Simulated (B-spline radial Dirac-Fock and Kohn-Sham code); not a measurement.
**Auger decay of the N5 hole in Bk⁵⁺**

System: Bk⁵⁺ in the configuration 1s2 2s2 2p6 3s2 3p6 3d10 4s2 4p6 4d10 4f14 5s2 5p6 5d10 5f6 6s2 6p6.

Input file task.json (cfg lists n, l and occupation; rrms is the nuclear radius in fm):

```json
{"items": [{
  "Z": 97,
  "q": 5,
  "cfg": [[1, 0, 2], [2, 0, 2], [2, 1, 6], [3, 0, 2], [3, 1, 6], [3, 2, 10], [4, 0, 2], [4, 1, 6], [4, 2, 10], [4, 3, 14], [5, 0, 2], [5, 1, 6], [5, 2, 10], [5, 3, 6], [6, 0, 2], [6, 1, 6]],
  "A": 247,
  "rrms": 5.8153,
  "do": ["binding", "quiet", "decay"],
  "holes": ["K", "L1", "L2", "L3", "M1", "M2", "M3", "M4", "M5", "N1", "N2", "N3", "N4", "N5", "N6", "N7"]
}]}
```

Run with: `python xray_run.py task.json out`

Level of theory: one-electron (LDA, Dirac) transition rates at Dirac-Fock energies; an atomic code on a B-spline grid. Kinetic energies are configuration averages from the vacuum level; the two-hole energies are estimated from single-hole states.

| transition | kinetic energy (eV) | width (meV) | share (%) |
| --- | --- | --- | --- |
| N5-N6O3 | 39.31 | 110 | 2.0 |
| N5-N7O3 | 54.33 | 835 | 14.9 |
| N5-O1O3 | 152.9 | 22.5 | 0.4 |
| N5-N6O4 | 158.0 | 55.6 | 1.0 |
| N5-N6O5 | 170.2 | 759 | 13.5 |
| N5-N7O4 | 172.6 | 834 | 14.9 |
| N5-N7O5 | 185.3 | 1470 | 26.2 |
| N5-O2O3 | 228.6 | 25.2 | 0.4 |
| N5-N7P1 | 263.1 | 186 | 3.3 |
| N5-O1O4 | 268.6 | 18.8 | 0.3 |
| N5-O1O5 | 280.8 | 96.1 | 1.7 |
| N5-N7P2 | 291.1 | 170 | 3.0 |
| N5-N7P3 | 308.1 | 146 | 2.6 |
| N5-N7O6 | 312.2 | 33.7 | 0.6 |
| N5-N7O7 | 314.2 | 60.9 | 1.1 |
| N5-O2O5 | 357.9 | 88.8 | 1.6 |
| N5-O3O5 | 438.5 | 116 | 2.1 |
| N5-O4O5 | 554.2 | 118 | 2.1 |
| N5-O5O5 | 566.6 | 132 | 2.4 |
| N5-O5P3 | 686.6 | 21.8 | 0.4 |
| N5-O5O6 | 691.9 | 46.5 | 0.8 |
| N5-O5O7 | 694.3 | 56.5 | 1.0 |

Coster-Kronig rates are the weakest part of this model and often come out 1.5 to 2.5 times too large. The listed channels hold 96 % of the non-radiative rate. Summed by principal shells, of 5.61 eV in all: NNO 74.4 %, NOO 14.5 %, NNP 9.7 %, NOP 1.3 %.

Values without a named source are computed, but for edge energies of neutral atoms, which are taken from tables.
